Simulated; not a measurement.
Species: Cm III. Configuration: [Rn] 5f8 (the NIST ground configuration).

All-electron calculation, scalar-relativistic Kohn-Sham, Slater X-alpha with alpha = 0.598, spin-unpolarised, spherical densities, finite nucleus; Fermi nuclear charge, rms radius 5.8153 fm. Program: a radial shooting solver on a logarithmic mesh with Libxc functionals.

Energy parts (eV):
| part | energy |
|---|---|
| total | -846900.12 |
| kinetic | 1013307.65 |
| electron-nucleus | -2160380.64 |
| Hartree | 311973.28 |
| exchange | -11800.41 |

Orbitals (lengths in bohr, moments of r in powers of bohr; <r^-3> diverges for s and p1/2; r(90%) holds 90 % of the orbital's charge):
| orbital | occ. | eigenvalue (eV) | <r> | <r^2> | r(90%) | <r^-3> |
|---|---|---|---|---|---|---|
| 1s | 2 | -128498.3 | 0.01282 | 0.0002322 | 0.0238 | - |
| 2s | 2 | -24419.25 | 0.05378 | 0.003449 | 0.0842 | - |
| 2p | 6 | -19990.85 | 0.05069 | 0.003154 | 0.0830 | 56890 |
| 3s | 2 | -6251.782 | 0.1389 | 0.02211 | 0.204 | - |
| 3p | 6 | -5035.019 | 0.1441 | 0.02411 | 0.216 | 14020 |
| 3d | 10 | -4042.597 | 0.1313 | 0.02015 | 0.203 | 1497 |
| 4s | 2 | -1636.332 | 0.2995 | 0.1012 | 0.428 | - |
| 4p | 6 | -1239.650 | 0.3245 | 0.1195 | 0.468 | 3767 |
| 4d | 10 | -863.0106 | 0.3360 | 0.1298 | 0.496 | 369.5 |
| 4f | 14 | -472.2684 | 0.3285 | 0.1258 | 0.506 | 83.98 |
| 5s | 2 | -377.9855 | 0.6143 | 0.4218 | 0.866 | - |
| 5p | 6 | -252.3244 | 0.6942 | 0.5409 | 0.987 | 940.9 |
| 5d | 10 | -126.5802 | 0.8091 | 0.7439 | 1.18 | 76.19 |
| 5f | 8 | -14.3018 | 1.304 | 2.139 | 2.15 | 7.804 |
| 6s | 2 | -63.9851 | 1.362 | 2.073 | 1.94 | - |
| 6p | 6 | -34.9792 | 1.717 | 3.324 | 2.49 | 140.4 |

The highest occupied level is 5f at -14.302 eV. The density falls to 0.001 e/bohr^3 at r = 3.73 bohr. The electron density at the nucleus is 9.594e+06 e/bohr^3 (large components only). For comparison, the ionisation energy in NIST's Atomic Spectra Database is 20.1 eV (semi-empirical). In exact Kohn-Sham theory the highest level is minus the ionisation energy, but local and semilocal functionals leave it too shallow, through self-interaction and a potential that decays too fast; potentials with the right tail come closer. Summed over all electrons, <r^2> = 57.12 bohr^2, which gives a Langevin (diamagnetic) susceptibility term of -45.2 x 10^-6 cm^3/mol.

Beside tabulated values, note that spin-unpolarised runs miss the spin-polarisation part of the exchange energy of open shells, and scalar-relativistic runs lack spin-orbit coupling.

Cost: the calculation behind this took 0.28 s of wall time on one thread (processor not recorded).
